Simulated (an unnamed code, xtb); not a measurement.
# Ranking isomers of C4H10BF

7 gas-phase structures of C4H10BF, found in a search over its isomers (lower ones may exist). Each was relaxed with GFN2-xTB; where two conformers were screened, the lower at r2SCAN-D4/def2-SVP is listed:

A. `CC[C@@H](C)BF`, a singlet
B. `CC(C)CBF`, a singlet
C. `CB(F)C(C)C`, a singlet
D. `CCB(F)CC`, a singlet
E. `CCCCBF`, a singlet
F. `CCCB(C)F`, a singlet
G. `CC(C)(C)BF`, a singlet

Which do you expect lowest at r2SCAN-D4/def2-SVP, and how would the others follow?

Calculated order at r2SCAN-D4/def2-SVP: F (0.0), C (1.6), D (3.6), B (12.9), E (14.2), G (15.4), A (15.8) kcal/mol. Less than 1 kcal/mol parts G and A, so the order within that pair means little.

Energies above the lowest of each column, in kcal/mol; the last columns are at PBE0-D3(BJ)/def2-SVP geometries and were run for some of them only (a dash: not run or not comparable):

```csv
structure,GFN2-xTB,HF/STO-3G,r2SCAN-D4/def2-SVP,PBE0-D3(BJ)/def2-SVP,CCSD(T)/def2-SVP + ΔMP2/def2-TZVPP
F,3.7,0.0,0.0,0.0,0.0
C,5.2,2.1,1.6,1.4,0.9
D,7.2,2.6,3.6,3.1,–
B,0.0,10.1,12.9,–,–
E,1.3,12.3,14.2,–,–
G,2.5,12.5,15.4,–,–
A,2.9,11.8,15.8,–,–
```

CCSD(T)/def2-SVP + ΔMP2/def2-TZVPP puts F lowest of those it was run on, with C within 1 kcal/mol; GFN2-xTB picks B. Flexible structures stand in one conformer each, not always the lowest. C keeps a small imaginary mode. Frequencies (PBE0-D3(BJ)/def2-SVP) were run for C, F alone. ΔMP2 is the change of the MP2 energy from the smaller to the larger basis.

Over these structures GFN2-xTB departs from r2SCAN-D4/def2-SVP by 8.1 kcal/mol on average once a common shift is removed. The r2SCAN-D4/def2-SVP energy: about 2.8 s on a shared host (unnamed code).

Hardware used for the timed runs behind this: 2 threads of Arm Neoverse V1. The machines were shared with other jobs. The unnamed code was a development build.
